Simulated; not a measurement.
Numerical settings for the protactinium ion Pa+, [Rn] 5f2 7s2. All-electron calculation, scalar-relativistic Kohn-Sham, PBE, spin-unpolarised, spherical densities, finite nucleus; Fermi nuclear charge, rms radius 5.6995 fm. Program: a radial shooting solver on a logarithmic mesh with Libxc functionals. The defaults (mesh step 0.008 in ln r, mesh end at 40 bohr or more with all orbitals vanishing there, Anderson mixing 0.5 over 9 steps, residual threshold near 1e-9 with the energy settled to 1e-9 hartree or 1e-11 of itself, here a cap of 54 iterations) give E = -27190.390 hartree and 5f at -9.527 eV in 16 iterations. Times are rough (one thread of a shared host). Changes against that run (0 stands for a change within the tolerance of the run):

setting,iterations,converged,E (mhartree),e(5f) (meV),CPU (s)
mesh step in ln r 0.02,15,yes,+0.00127,0,0.09
mesh step in ln r 0.012,15,yes,0,0,0.14
mesh step in ln r 0.03,15,yes,+0.0122,-0.00289,0.07
mesh end (bohr) 400,16,yes,0,0,0.2
mesh end (bohr) 5,14,yes,+261,+2.98e+03,0.17
residual threshold 0.1,10,yes,0,+0.272,0.15
residual threshold 0.001,10,yes,0,+0.272,0.15
mixing 0.01,37,yes,0,0,0.38
"linear mixing, mixing 0.8",54,no,0,+0.00384,0.62
"linear mixing, mixing 0.5",30,yes,0,0,0.31
mixing history 2,20,yes,0,0,0.22
iteration cap 8,8,no,+0.00413,+2.51,0.12

Settings that end as converged yet miss the energy by more than 1 mhartree: mesh end (bohr) 5 (+0.261 hartree). A mesh that ends early acts as a hard wall.

Hardware for the timed runs behind this: one thread of Arm Neoverse V1. The machines were shared with other jobs.
